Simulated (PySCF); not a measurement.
Molecule: [Ti(CH3)Cl3], CH₃Cl₃Ti.

Mapped SMILES: `[CH3:1][Ti:2]([Cl:3])([Cl:4])[Cl:5]` (H(Xn): hydrogen on atom n).

Geometry PBE0-D3(BJ)/def2-SVP throughout; GIAO in PySCF 2.14.0 with density-fitted response routines, gas phase, one conformer, non-relativistic; equivalent atoms averaged; functional PBE0.

(1) How do the absolute shieldings σ depend on the basis set? (ppm; last column core-seconds on shared hosts with different chips, so compare them loosely)

(2) Which nucleus moves most, in ppm?

(3) Taking the largest basis, pcSseg-2 (280 functions), as the yardstick, rank the others by their worst heavy-atom deviation.

Results:

(1) 
```csv
basis set,functions,C1,Ti2,Cl3/Cl4/Cl5,H(C1),core-s
STO-3G,53,201.6,847.9,884.0,30.96,7
6-31G,81,100.8,-1223.3,116.1,29.21,15
pcSseg-0,81,84.7,-1394.2,81.3,29.07,7.7
6-31G*,108,100.6,-1192.0,164.5,29.32,19
def2-SVP,114,100.9,-1306.1,176.7,28.47,18
cc-pVDZ,126,101.5,-1333.8,217.5,28.34,25
pcSseg-1,149,79.9,-1462.1,120.0,28.13,30
aug-cc-pVDZ,190,101.8,-1335.4,233.3,28.30,29
def2-TZVP,205,90.2,-1335.4,165.0,28.58,43
cc-pVTZ,242,91.8,-1341.8,222.7,28.42,43
pcSseg-2,280,85.1,-1396.4,180.8,28.36,40
```

(2) Ti2 (Ti bonded to C, 3 Cl): from -1462.1 ppm with pcSseg-1 to 847.9 ppm with STO-3G. The smallest spread is 2.83 ppm, at H(C1). Proton shifts span only some 12 ppm, so a few tenths of a ppm matter as much there as several ppm in carbon.

(3) cc-pVTZ 54.6 ppm (242 functions), def2-TZVP 61.0 ppm (205 functions), aug-cc-pVDZ 61.0 ppm (190 functions), cc-pVDZ 62.6 ppm (126 functions), pcSseg-1 65.7 ppm (149 functions), def2-SVP 90.3 ppm (114 functions), pcSseg-0 99.5 ppm (81 functions), 6-31G 173.0 ppm (81 functions), 6-31G* 204.4 ppm (108 functions), STO-3G 2244.3 ppm (53 functions).

A small basis that lands close on one nucleus may do so by chance; judge by the trend and by all nuclei.

Hardware for the timed runs behind this: one thread of Arm Neoverse N1 or Arm Neoverse V1 (where recorded). Some machines were shared with other jobs.
